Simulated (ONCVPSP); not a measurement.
**How hard is this Pu ONCV potential?**

* Element: plutonium (Pu)
* Generator: ONCVPSP 4.0.1
* Type: optimised norm-conserving Vanderbilt (ONCV)
* Functional: revPBE
* Relativity: scalar-relativistic
* Frozen core: [Xe] 4f14 5d10
* Valence charge: 16
* Reference configuration: 5f6 6s2 6p6 7s1 7p1
* Partial waves: 6s+7s: rc 2.35 bohr, ncon 4, nbas 8, qcut 6.4 1/bohr, 2 projectors; 6p+7p: rc 2.90 bohr, ncon 4, nbas 8, qcut 6.1 1/bohr, 2 projectors; d scattering state at 0.32 Ha: rc 2.30 bohr, ncon 4, nbas 8, qcut 3.9 1/bohr, 3 projectors, debl 2.7 Ha; 5f: rc 1.30 bohr, ncon 4, nbas 7, qcut 9.9 1/bohr, 2 projectors, debl 0.8 Ha
* Local potential: polynomial inside 1.05 bohr (lpopt 2, dvloc0 0 Ha)
* Core correction: Teter function, fcfact 5.25, rcfact 1.55

In the d channel the program set the typed energies aside and used 0.050, 2.750, 5.450 Ha.

**Question.** For each optimised wave give the share of its norm inside rc, the residual kinetic energy above qcut (Ha) and the cutoffs (Ha) for errors of 10, 1, 0.1 and 0.01 mHa per electron.

**Answer.**

```tsv
wave	norm inside rc	residual KE	10 mHa	1 mHa	0.1 mHa	0.01 mHa
6s	0.965	3.4e-08	9.1	12.1	14.5	16.4
7s	0.078	3.3e-08	7.2	11.1	13.9	16.2
6p	0.954	4.3e-09	3.8	5.7	10.4	12.8
7p	0.039	1.0e-09	2.5	3.9	8.6	12.1
d projector 1	0.059	1.8e-05	2.5	4.1	5.4	14.7
d projector 2	0.150	2.9e-03	6.1	9.5	30.8	51.9
d projector 3	0.160	1.1e-01	11.6	20.1	67.3	76.5
5f	0.532	1.5e-03	41.8	52.9	113.2	135.1
f projector 2	0.075	3.5e-04	36.0	45.2	54.9	108.3
```

The occupied waves need 53 Ha and 113 Ha for 1 and 0.1 mHa. Note: ghosts flagged at negative energy: s at -56.3 eV; GHOST(+) flagged for p at 41.6 eV, d at 242.0 eV. A true bound ghost makes a file unfit for plane-wave use.

The ONCVPSP run behind this took 10 s on one thread (processor not recorded).
